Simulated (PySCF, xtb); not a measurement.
1-chloro-2-methylprop-1-ene (C4H7Cl), SMILES CC(C)=CCl.

Harmonic wavenumbers (cm⁻¹) from GFN2-xTB (xtb 6.7.1) at its own minimum, in rising order: 71, 136, 219, 231, 348, 426, 457, 775, 777, 894, 975, 987, 1071, 1077, 1186, 1285, 1396, 1406, 1468, 1472, 1480, 1481, 1707, 3004, 3008, 3017, 3023, 3054, 3064, 3081.

Problem. What does PBE0-D3(BJ)/def2-SVP in PySCF give at its own minimum? (An estimate is asked for; the answer gives what the named calculation found.)

Solution. 126, 180, 239, 261, 357, 453, 483, 805, 813, 897, 962, 987, 1078, 1087, 1216, 1320, 1394, 1404, 1441, 1445, 1457, 1462, 1741, 3042, 3048, 3119, 3122, 3163, 3186, 3230. Paired by order, the mean absolute difference is 39 cm⁻¹ and the zero-point energies are 60.9 and 62.2 kcal/mol.
